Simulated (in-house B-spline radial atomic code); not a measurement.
Successive ionisation energies of dubnium; each step leads to the configuration of the next row (after the last: bare). Dirac energy differences include first-order Breit, QED and recoil terms. NIST's values go from ground level to ground level; the uncertainty of those that are theory runs from under 0.1 % in few-electron ions to several per cent in heavy many-electron ones. Computed with a radial B-spline atomic code at the basis-set limit: Dirac-Hartree-Fock, average of the configuration, finite nuclei.

For ions that NIST doesn't list, the configuration is carried over from the isoelectronic series.

| ion | configuration | ionisation energy (eV) | tabulated value (eV) | tabulated kind | computed minus tabulated (eV) | highest orbital | largest mean radius (bohr) |
| --- | --- | --- | --- | --- | --- | --- | --- |
| Db88+ | [Ne] 3s2 3p5 | 14185.9 | 13500 | tabulated theory | 686 | 3p3/2 | 0.12302 |
| Db89+ | [Ne] 3s2 3p4 | 14386.2 | 13700 | tabulated theory | 686 | 3p3/2 | 0.12256 |
| Db90+ | [Ne] 3s2 3p3 | 14587.6 | 13900 | tabulated theory | 688 | 3p3/2 | 0.12211 |
| Db91+ | [Ne] 3s2 3p2 | ? | ? | tabulated theory | ? | ? | ? |
| Db92+ | [Ne] 3s2 3p1 | 14993.6 | 16400 | tabulated theory | -1406 | 3p3/2 | 0.12121 |
| Db93+ | [Ne] 3s2 | 16875.0 | 16900 | tabulated theory | -25 | 3s1/2 | 0.11191 |
| Db94+ | [Ne] 3s1 | 17094.4 | 17100 | tabulated theory | -6 | 3s1/2 | 0.11156 |
| Db95+ | [He] 2s2 2p6 | 36348.5 | 33800 | tabulated theory | 2548 | 2p3/2 | 0.047149 |
| Db96+ | [He] 2s2 2p5 | 36903.9 | 34300 | tabulated theory | 2604 | 2p3/2 | 0.046909 |
| Db97+ | [He] 2s2 2p4 | 37463.6 | 34800 | tabulated theory | 2664 | 2p3/2 | 0.046671 |
| Db98+ | [He] 2s2 2p3 | ? | ? | tabulated theory | ? | ? | ? |
| Db99+ | [He] 2s2 2p2 | 38595.7 | 43800 | tabulated theory | -5204 | 2p3/2 | 0.046202 |
| Db100+ | [He] 2s2 2p1 | 39168.1 | 44500 | tabulated theory | -5332 | 2p3/2 | 0.045971 |
| Db101+ | [He] 2s2 | 45425.7 | 45400 | tabulated theory | 26 | 2s1/2 | 0.044014 |
| Db102+ | [He] 2s1 | 46005.7 | - | - | - | 2s1/2 | 0.043856 |
| Db103+ | 1s2 | ? | ? | tabulated theory | ? | ? | ? |
| Db104+ | 1s1 | 181435.6 | 181445 | tabulated theory | -9 | 1s1/2 | 0.010944 |

(1) Fill in the row of Db91+.

(2) Fill in the row of Db98+.

(3) Fill in the row of Db103+.

(4) Where is the largest jump?

Where a p, d or f electron is removed, the computed value is a mean over both j, so it misses the tabulated one by a part of the spin-orbit splitting; averaging over terms and missing correlation add to the gap, relatively most at low charge.

Answers

(1) ionisation energy (eV): 14790.1; tabulated value (eV): 16200; computed minus tabulated (eV): -1410; highest orbital: 3p3/2; largest mean radius (bohr): 0.12165.

(2) ionisation energy (eV): 38027.5; tabulated value (eV): 35300; computed minus tabulated (eV): 2728; highest orbital: 2p3/2; largest mean radius (bohr): 0.046435.

(3) ionisation energy (eV): 178505.2; tabulated value (eV): 178505; computed minus tabulated (eV): 0; highest orbital: 1s1/2; largest mean radius (bohr): 0.011002.

(4) From Db102+ to Db103+, by a factor of 3.88 (46006 to 178510 eV); the highest orbital goes from 2s1/2 to 1s1/2.

Cost: 17 timed runs behind this needed 0.11 to 0.86 s of wall time each (median 0.37 s), on one thread (processor not recorded).
